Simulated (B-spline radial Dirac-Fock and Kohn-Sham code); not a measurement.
## Np⁺: scattering cross sections and density moments

System: Np⁺, [Rn] 5f2 6d3 7s1 (not the ground configuration).

Method: Dirac-Fock orbitals of the configuration average with a finite nucleus. Computed with an atomic code on a B-spline grid.

```
Sum of ⟨r⟩                          : 55.43 bohr
Sum of ⟨r²⟩                         : 84.45 bohr²
Sum of ⟨1/r⟩                        : 801.48 per bohr
Langevin diamagnetic susceptibility : -66.9 × 10⁻⁶ cm³/mol
Lamb shielding (α²/3)Σ⟨1/r⟩         : 14230 ppm
```

Coherent scattering is the Thomson cross section weighted by f₀², without anomalous dispersion; incoherent scattering is Klein-Nishina weighted by S. The Lamb formula is the non-relativistic shielding expression. Electron correlation is left out.

```
hν (keV)  coherent (b)  incoherent (b)  incoherent per electron (b)
       2          4922           3.684                       0.0400
       5          3544           9.838                        0.107
      10          2217           17.06                        0.185
 17.4793          1276           24.16                        0.263
      20          1089           25.84                        0.281
      30         642.4           30.65                        0.333
      50         311.8           35.54                        0.386
     200         30.72           34.24                        0.372
```

Incoherent scattering overtakes coherent scattering between 50 and 200 keV.
